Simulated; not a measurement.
Species: Mc I. Configuration: [Rn] 5f14 6d10 7s2 7p3 (a chosen configuration; the ground configuration is not known).

Method: scalar-relativistic Kohn-Sham, B86b exchange with PBE correlation, spin-polarised, spherical densities, point nucleus; open shells are filled with parallel spins first (spin-orbit coupling, left out, can overturn this in heavy ions); computed with a radial shooting solver on a logarithmic mesh with Libxc functionals.

Energy parts (eV):
| part | energy |
|---|---|
| total | -1378544.20 |
| kinetic | 1925158.32 |
| electron-nucleus | -3767486.26 |
| Hartree | 483508.62 |
| exchange-correlation | -19724.88 |

Orbitals (lengths in bohr, moments of r in powers of bohr):
| orbital | occ. | eigenvalue (eV) | <r^4> |
|---|---|---|---|
| 1s up | 1 | -209215.7 | 5.027e-08 |
| 1s down | 1 | -209215.6 | 5.027e-08 |
| 2s up | 1 | -43226.96 | 5.997e-06 |
| 2s down | 1 | -43226.95 | 5.997e-06 |
| 2p up | 3 | -31407.55 | 8.054e-06 |
| 2p down | 3 | -31407.54 | 8.054e-06 |
| 3s up | 1 | -11655.19 | 0.0002169 |
| 3s down | 1 | -11655.18 | 0.0002169 |
| 3p up | 3 | -8523.950 | 0.0003487 |
| 3p down | 3 | -8523.939 | 0.0003487 |
| 3d up | 5 | -6808.346 | 0.0002848 |
| 3d down | 5 | -6808.336 | 0.0002848 |
| 4s up | 1 | -3379.752 | 0.004045 |
| 4s down | 1 | -3379.737 | 0.004045 |
| 4p up | 3 | -2371.999 | 0.007020 |
| 4p down | 3 | -2371.983 | 0.007020 |
| 4d up | 5 | -1720.154 | 0.008569 |
| 4d down | 5 | -1720.137 | 0.008569 |
| 4f up | 7 | -1128.969 | 0.007651 |
| 4f down | 7 | -1128.953 | 0.007651 |
| 5s up | 1 | -905.5106 | 0.05732 |
| 5s down | 1 | -905.4802 | 0.05732 |
| 5p up | 3 | -569.1584 | 0.1106 |
| 5p down | 3 | -569.1316 | 0.1106 |
| 5d up | 5 | -329.2444 | 0.1860 |
| 5d down | 5 | -329.2097 | 0.1860 |
| 6s up | 1 | -179.1548 | 0.9226 |
| 6s down | 1 | -179.0730 | 0.9227 |
| 5f up | 7 | -111.4920 | 0.4022 |
| 5f down | 7 | -111.4431 | 0.4020 |
| 6p up | 3 | -85.5143 | 2.415 |
| 6p down | 3 | -85.4451 | 2.400 |
| 6d up | 5 | -21.5805 | 10.27 |
| 6d down | 5 | -21.2347 | 9.586 |
| 7s up | 1 | -19.1815 | 33.59 |
| 7s down | 1 | -18.1163 | 31.38 |
| 7p up | 3 | -4.7822 | 242.7 |
| 7p down | 0 | -3.0468 | 261.4 |

The highest occupied level is 7p up at -4.782 eV. Summed over all electrons, <r^2> = 94.77 bohr^2, which gives a Langevin (diamagnetic) susceptibility term of -75.1 x 10^-6 cm^3/mol. The density falls to 0.001 e/bohr^3 at r = 4.89 bohr.

Cost: the calculation behind this took 0.61 s on one thread (processor not recorded).
